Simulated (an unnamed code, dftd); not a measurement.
Species: H$_{3}$BS$_{2}$O, charge 0, singlet. H3BS2O (SMILES B(O)(S)S).
B3LYP-D3(BJ)/def2-TZVP minimum from the unnamed code:
```
B
O 1 1.3585
H 2 0.9611 1 115.67
S 1 1.8209 2 115.47 3 180.00
H 4 1.3424 1 96.81 2 -180.00
S 1 1.8280 2 125.29 3 0.00
H 6 1.3451 1 97.91 2 0.00
```

Quantity: enthalpy of formation at 298 K (by atomisation, with harmonic B3LYP-D3(BJ) thermal terms and the atoms' measured values of the G2/97 table; no spin-orbit terms), in kcal/mol. Open shells are spin-unrestricted; no spin-orbit coupling. Correlated methods leave the cores frozen. Rows without X2C or -DK are non-relativistic. CBS(X,Y): correlation extrapolated as X^-3, Hartree-Fock from the larger set (Q,5: extrapolated as (X+1)exp(-9√X)). A bracket is a step between two methods taken in the basis named. Functionals run without relativity, which enters their misses. Double hybrids freeze cores in their MP2 part. 'core' is core correlation in cc-pwCVTZ (1s frozen past Ne), 'X2C' scalar relativity in cc-pVTZ-DK, both at CCSD(T). For partners of very few electrons the exact lower level stands in for a higher one.

```
level                                                                                        program  enthalpy of formation at 298 K (kcal/mol)  difference against the last row
------------------------------------------------------------------------------------  --------------  -----------------------------------------  -------------------------------
B3LYP/def2-TZVPD                                                                             unnamed                                      -91.9                             11.3
wB97M-V/def2-TZVPD                                                                           unnamed                                     -105.9                             -2.7
B2PLYP-D3(BJ)/def2-TZVPD                                                             unnamed + dftd3                                      -94.2                              9.0
B2PLYP/def2-TZVPD                                                                            unnamed                                      -90.8                             12.4
MP2/cc-pV(5+d)Z                                                                              unnamed                                     -114.2                            -11.0
CCSD/cc-pV(D+d)Z                                                                             unnamed                                      -42.0                             61.2
CCSD/CBS(cc-pV(T+d)Z,cc-pV(Q+d)Z)                                                            unnamed                                      -88.4                             14.8
CCSDT(Q)/cc-pV(D+d)Z                                                                         unnamed                                      -50.9                             52.3
CCSD(T)/CBS(cc-pV(Q+d)Z,cc-pV(5+d)Z) + [CCSDT(Q) - CCSD(T)]/cc-pV(D+d)Z + core + X2C         unnamed                                     -103.2                              0.0
```
